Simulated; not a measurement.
mer-MnCl3(THF)3 (C12H24Cl3MnO3), relaxed as a singlet with RKS PBE-D4/def2-SVP, starting from the PBE-D4/def2-SVP geometry of the neutral quintet. Force threshold 0.03 eV/Å.

Single mean-field runs in def2-SVP are fitted with def2-universal-jkfit. The restricted singlet is unstable towards broken spin symmetry in Hartree–Fock (as tested in another run); at PBE-D4/def2-SVP this wasn't settled. An occupied level lies above an empty one. The name describes the quintet; other states may take another shape. At PBE-D4/def2-SVP a quintet of charge 0 lies 2.27 eV below the restricted singlet, each at its own geometry.

Start:

```xyz
43

Mn   -0.498    0.275    0.044
Cl   -1.863   -1.518    0.346
Cl    1.022    1.924   -0.401
Cl   -2.094    1.729    0.610
O     1.009   -1.069   -0.396
C     2.352   -0.991    0.166
C     3.012   -2.311   -0.229
C     2.275   -2.681   -1.525
C     0.846   -2.271   -1.199
H     2.252   -0.834    1.257
H     2.841   -0.099   -0.278
H     4.107   -2.205   -0.359
H     2.835   -3.085    0.546
H     2.665   -2.089   -2.379
H     2.355   -3.755   -1.785
H     0.217   -1.999   -2.067
H     0.303   -3.027   -0.593
O    -1.026    0.096   -2.240
C    -0.368    0.930   -3.214
C    -1.231    2.193   -3.279
C    -2.658    1.673   -2.954
C    -2.435    0.202   -2.551
H    -0.350    0.387   -4.189
H     0.665    1.101   -2.858
H    -0.889    2.899   -2.497
H    -1.162    2.697   -4.262
H    -3.094    2.239   -2.110
H    -3.346    1.749   -3.818
H    -2.991   -0.128   -1.655
H    -2.655   -0.493   -3.393
O     0.231    0.202    2.267
C    -0.579   -0.564    3.205
C    -0.441    0.153    4.545
C    -0.288    1.612    4.097
C     0.615    1.468    2.878
H    -0.213   -1.611    3.201
H    -1.627   -0.564    2.840
H    -1.317   -0.020    5.202
H     0.467   -0.186    5.089
H    -1.270    2.025    3.783
H     0.142    2.276    4.872
H     0.493    2.264    2.119
H     1.691    1.406    3.160
```

```tsv
step	energy (eV)	largest force component (eV/Å)	SCF passes
1	-87793.7018	0.788	64
2	-87793.9842	0.603	35
3	-87794.0396	0.238	32
4 (rejected)	-87793.7374	1.361	38
5	-87794.0761	0.112	32
6	-87794.0772	0.169	31
7	-87794.0844	0.070	28
8	-87794.0865	0.046	29
9	-87794.0876	0.038	29
10	-87794.0883	0.032	30
11	-87794.0890	0.035	29
12	-87794.0893	0.026	30
```

Force components are those of the run's own axes.

End:

```xyz
43

Mn   -0.4739    0.2770    0.0099
Cl   -1.8212   -1.5707    0.2764
Cl    1.1319    1.8968   -0.3571
Cl   -2.0902    1.7256    0.5101
O     0.9769   -1.0350   -0.3676
C     2.2854   -0.9917    0.2686
C     2.9351   -2.3260   -0.0862
C     2.2918   -2.6591   -1.4408
C     0.8560   -2.1964   -1.2342
H     2.1239   -0.8253    1.3509
H     2.8116   -0.1043   -0.1441
H     4.0393   -2.2540   -0.1286
H     2.6727   -3.1008    0.6643
H     2.7756   -2.0780   -2.2540
H     2.3531   -3.7330   -1.7045
H     0.3207   -1.8742   -2.1459
H     0.2160   -2.9357   -0.7058
O    -1.0031    0.1362   -1.9916
C    -0.3303    0.9232   -3.0083
C    -1.2084    2.1623   -3.1578
C    -2.6383    1.6220   -2.8939
C    -2.4117    0.1953   -2.3610
H    -0.3078    0.3110   -3.9397
H     0.6936    1.1260   -2.6482
H    -0.9177    2.8943   -2.3790
H    -1.0941    2.6396   -4.1506
H    -3.1548    2.2373   -2.1341
H    -3.2581    1.6044   -3.8123
H    -2.9932   -0.0720   -1.4632
H    -2.5719   -0.5746   -3.1474
O     0.0747    0.3217    1.9985
C    -0.6844   -0.4909    2.9420
C    -0.2681    0.0299    4.3088
C    -0.1739    1.5353    4.0342
C     0.4552    1.5873    2.6442
H    -0.4446   -1.5498    2.7333
H    -1.7671   -0.3415    2.7461
H    -1.0019   -0.2331    5.0958
H     0.7195   -0.3832    4.6068
H    -1.1913    1.9783    4.0010
H     0.4215    2.0915    4.7845
H     0.0870    2.4162    2.0140
H     1.5646    1.6180    2.6665
```

By distances, no bond broke or formed. The bond that changes most is Mn1–O31, from 2.34 to 2.06 Å (atoms count from 1).

No frequencies were taken in this run, so the end may be a saddle point.

Hardware: 2 threads of AMD EPYC 7R13 on a shared host and a share (18 GiB) of an NVIDIA H100 80GB HBM3. Wall time 47 s.
